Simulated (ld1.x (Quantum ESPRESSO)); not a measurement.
# Pseudopotential generation for niobium (Nb): PAW, LDA (PZ), scalar-relativistic.

ld1.x (Quantum ESPRESSO) 7.5 input, shortened:

```
&input
   title='Nb', zed=41., rel=1, dft='PZ', iswitch=3,
   config='[Kr] 4d3.5 5s0 5p0'
 /
 &inputp
   pseudotype=3, lpaw=.true., tm=.true., lloc=-2, rcloc=2.05,
   nlcc=.true., new_core_ps=.true.,
   which_augfun='PSQ', rmatch_augfun_nc=.true.
 /
6
5S  1  0   0.00   0.00  1.90  2.35  0.0
5S  1  0   0.00   1.10  1.90  2.35  0.0
4P  2  1   6.00   0.00  2.05  2.45  0.0
5P  3  1   0.00   0.00  2.05  2.45  0.0
4D  3  2   3.50   0.00  1.80  2.30  0.0
4D  3  2   0.00  -0.30  1.80  2.30  0.0
 &test
   configts(1)='4p6 4d3.5 5s0 5p0'
 /
```

Results:

```json
{"Configuration tests": "test run stopped at test 1 of 9 (negative rho)", "Lowest eigenvalue of the overlap operator": "-0.08 (s channel); it is negative, so in a basis up to 400 Ry S is not positive definite and the file is unfit for use", "Density cutoff estimated by the generator": "127 Ry"}
```

The ghost test of this file was not conclusive. Its overlap operator is not positive definite in a basis up to 400 Ry (lowest eigenvalue s -0.08), so the file is unfit for use: the generalised eigenproblem breaks down once the basis is large enough, and its test numbers describe a broken file.

Generation and tests took about 2.5 s on one core of a shared server CPU.
